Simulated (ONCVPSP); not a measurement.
Pseudopotential generation for holmium (Ho): ONCV, PBEsol, scalar-relativistic.

```
Element                 : Ho (Z = 67)
Generator               : ONCVPSP 4.0.1
Type                    : optimised norm-conserving Vanderbilt (ONCV)
Functional              : PBEsol
Relativity              : scalar-relativistic
Frozen core             : [Xe]
Valence charge          : 13
Reference configuration : 4f11 5d0.5 6s1.5
Partial waves           : 6s: rc 2.70 bohr, ncon 4, nbas 8, qcut 2.8 1/bohr, 3 projectors, debl 1.8 Ha; p scattering state at 0.2 Ha: rc 3.10 bohr, ncon 4, nbas 7, qcut 2.4 1/bohr, 2 projectors, debl 2.5 Ha; 5d: rc 3.75 bohr, ncon 4, nbas 9, qcut 3.7 1/bohr, 2 projectors, debl 3 Ha; 4f: rc 1.10 bohr, ncon 4, nbas 9, qcut 18.3 1/bohr, 2 projectors, debl 1.2 Ha
Local potential         : polynomial inside 0.95 bohr (lpopt 3, dvloc0 1 Ha)
Core correction         : polynomial model core, fcfact 0.55
```

All-electron outer shells of the reference configuration (PBEsol, scalar-relativistic, ld1.x):

```csv
shell,level (eV),outermost node (bohr),outermost maximum (bohr)
5p,-25.51,0.66,1.29
6s,-3.70,1.55,3.43
4f,-2.81,–,0.53
5d,-0.90,0.75,2.13
```

Does this generation succeed?

No. ONCVPSP 4.0.1 stopped with "optimize: ERROR ps0norm > uunorm, code will stop": the continuity conditions at rc already need more norm inside rc than the all-electron wave has, so norm conservation cannot be met. It happened in the s channel.

Timing: the ONCVPSP run behind this lasted 0.57 s of wall time on one thread (processor not recorded).
